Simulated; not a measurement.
The numbers below are computed, except where a source is named.
Rn27+, configuration [Kr] 4d10 4f13.

Code: a radial shooting solver on a logarithmic mesh with Libxc functionals. Model: Dirac Kohn-Sham, exchange-only PBE, spin-unpolarised, spherical densities, finite nucleus; open shells fill j = l - 1/2 first; Fermi nuclear charge, rms radius 5.6915 fm.

Energy parts (hartree):
total: -23285.0978
kinetic: 27625.9395
electron-nucleus: -57656.6024
Hartree: 7137.0876
exchange: -391.5225

Orbitals (lengths in bohr, moments of r in powers of bohr):
| orbital | occ. | eigenvalue (hartree) | <r^4> | small-component weight |
|---|---|---|---|---|
| 1s1/2 | 2 | -3643.237 | 2.787e-07 | 1.09e-01 |
| 2s1/2 | 2 | -685.7870 | 0.00003903 | 2.54e-02 |
| 2p1/2 | 2 | -661.3547 | 0.00002270 | 2.55e-02 |
| 2p3/2 | 4 | -560.1814 | 0.00003882 | 2.21e-02 |
| 3s1/2 | 2 | -188.7145 | 0.001391 | 8.63e-03 |
| 3p1/2 | 2 | -177.5538 | 0.001192 | 8.59e-03 |
| 3p3/2 | 4 | -154.5989 | 0.001763 | 7.60e-03 |
| 3d3/2 | 4 | -136.3781 | 0.001135 | 7.49e-03 |
| 3d5/2 | 6 | -131.5598 | 0.001273 | 7.23e-03 |
| 4s1/2 | 2 | -64.90266 | 0.02811 | 3.11e-03 |
| 4p1/2 | 2 | -59.94485 | 0.02883 | 3.02e-03 |
| 4p3/2 | 4 | -53.99652 | 0.04066 | 2.65e-03 |
| 4d3/2 | 4 | -45.92910 | 0.04277 | 2.46e-03 |
| 4d5/2 | 6 | -44.79262 | 0.04700 | 2.37e-03 |
| 4f5/2 | 6 | -34.26601 | 0.04808 | 2.06e-03 |
| 4f7/2 | 7 | -33.97477 | 0.05011 | 2.03e-03 |
| 5s1/2 | 0 | -30.79234 | 0.3685 | 1.20e-03 |
| 5p1/2 | 0 | -28.72558 | 0.4109 | 1.15e-03 |
| 5p3/2 | 0 | -26.88867 | 0.5307 | 1.06e-03 |

The highest occupied level is 4f7/2 at -924.50 eV. The electron density at the nucleus is 3.753e+06 e/bohr^3. For comparison, the ionisation energy in NIST's Atomic Spectra Database is 920 eV (theoretical). In exact Kohn-Sham theory the highest level is minus the ionisation energy, but local and semilocal functionals leave it too shallow, through self-interaction and a potential that decays too fast; potentials with the right tail come closer. The density falls to 0.001 e/bohr^3 at r = 1.24 bohr. Summed over all electrons, <r^2> = 5.711 bohr^2, which gives a Langevin (diamagnetic) susceptibility term of -4.52 x 10^-6 cm^3/mol.

Beside tabulated values, note that spin-unpolarised runs miss the spin-polarisation part of the exchange energy of open shells.

Time and hardware: the run behind this took 0.11 s of wall time on one thread (processor not recorded).
